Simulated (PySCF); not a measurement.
## Dipole response of Po (polonium, neutral)

[Xe] 4f14 5d10 6s2 6p3 7s1, high-spin 5S determinant (an excited configuration). All numbers are calculated (PySCF 2.14, scalar relativity by spin-free X2C-1e, in aug-cc-pwCVTZ-DK3 (11s10p8d5f1g, 125 functions)). Coupled (time-dependent) response in atomic units; α is the mean over directions.

```tsv
method	mean α (bohr³)	C₆ (like pair)	S(−4)
PBE	362.5	5826	127400
```

S(−4) is the Cauchy moment in α(ω) = α(0) + S(−4) ω² + …

α(iu) at PBE:

| u (hartree) | α(iu) (bohr³) |
| --- | --- |
| 0 | 362.5 |
| 0.0500 | 198.6 |
| 0.100 | 94.94 |
| 0.200 | 42.15 |
| 0.300 | 27.31 |
| 0.500 | 15.68 |
| 0.750 | 9.714 |
| 1.00 | 6.805 |
| 1.50 | 4.077 |
| 2.00 | 2.810 |
| 3.00 | 1.615 |
| 5.00 | 0.7436 |

Spin-orbit coupling, which splits the p, d and f shells strongly at this Z, is absent. Spin-orbit coupling is strong in this species (close to jj coupling), so the high-spin LS determinant is a model state, not a physical level. The outer electron is Rydberg-like, and this basis confines it to a smaller radius and binds it less than a complete one would.
